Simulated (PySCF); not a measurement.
Compound: C₆H₁₀F (doublet state).
Geometry (GFN2-xTB, Å), atoms numbered from 1 in this order:
```xyz
17
C6H10F angstrom
C      1.8817   -0.9392    0.3236
C      0.7337   -0.0316    0.1588
C      0.5971    1.4447    0.2986
C     -0.7559    1.3428   -0.4329
C     -0.5589   -0.1836   -0.5728
C     -1.6017   -1.0580    0.1206
F     -2.7880   -1.0483   -0.5754
H      1.5460   -1.9478    0.5673
H      2.5385   -0.5799    1.1147
H      2.4811   -1.0131   -0.5943
H      1.3604    2.0373   -0.2169
H      0.5389    1.8177    1.3261
H     -1.6163    1.6227    0.1700
H     -0.7981    1.8740   -1.3801
H     -0.4732   -0.5336   -1.6103
H     -1.2711   -2.1011    0.1653
H     -1.8212   -0.6909    1.1279
```

The hyperfine couplings belong to this conformer and change with its torsions.

Identity: `C1[C@@H]([C](C)C1)CF` [radical].

Computed with UKS B3LYP, pcH-1 on C F H, non-relativistic, mean-field spin-orbit, GIAO in PySCF 2.14.0. Isolated species at its GFN2-xTB geometry (one conformer only). Couplings are sensitive to structure, and on GFN2-xTB geometries they can be far from those on DFT ones. No stability test was run, so a lower SCF solution isn't excluded.

The Mulliken spin populations are largest on C2 (+0.96), C3 (-0.09), C5 (-0.08) and C1 (-0.07). No atom but C2 exceeds +0.15. The positive populations add up to 1.25 and the negative ones to -0.25, together 2S = 1. The angles at C2 add up to 357.9°, so it is nearly planar.

Task: List the C–H protons on four-coordinate carbons next to a three-coordinate spin centre, with their couplings and θ (C–H bond against the normal to the plane of the centre's neighbours, projected along the bond that joins the two).

Result: 
```json
{"β H": "H8", "on": "C1", "centre": "C2", "θ (°)": "55", "cos²θ": "0.33", "a (G)": "+17.35"}
{"β H": "H9", "on": "C1", "centre": "C2", "θ (°)": "66", "cos²θ": "0.16", "a (G)": "+8.57"}
{"β H": "H10", "on": "C1", "centre": "C2", "θ (°)": "6", "cos²θ": "0.99", "a (G)": "+50.62"}
{"β H": "H11", "on": "C3", "centre": "C2", "θ (°)": "31", "cos²θ": "0.73", "a (G)": "+38.31"}
{"β H": "H12", "on": "C3", "centre": "C2", "θ (°)": "23", "cos²θ": "0.85", "a (G)": "+40.44"}
{"β H": "H15", "on": "C5", "centre": "C2", "θ (°)": "30", "cos²θ": "0.75", "a (G)": "+35.52"}
```

Fitting the Heller–McConnell form a = ρ(B0 + B2 cos²θ), with Mulliken ρ = 0.96, gives B0 = 0.7 G and B2 = 51.3 G, with a largest miss of 1.8 G. By this fit the coupling would be 49.6 G at θ = 0° and 0.7 G at 90°.

Task: What would the freely rotating methyl group on C1 show?

Result: Three equal couplings, a 1:3:3:1 quartet. The mean of the three values of this geometry estimates the splitting: 25.5 G, or 71.5 MHz (three bonds 120° apart have a mean cos²θ of 1/2 at any torsion).

Couplings in gauss use g_iso = 2.0027.

The run took 52 s (with the writing of density and orbital grids) on an Arm Neoverse V2 with one thread (shared host), and the process peaked at 1.0 GiB of memory.
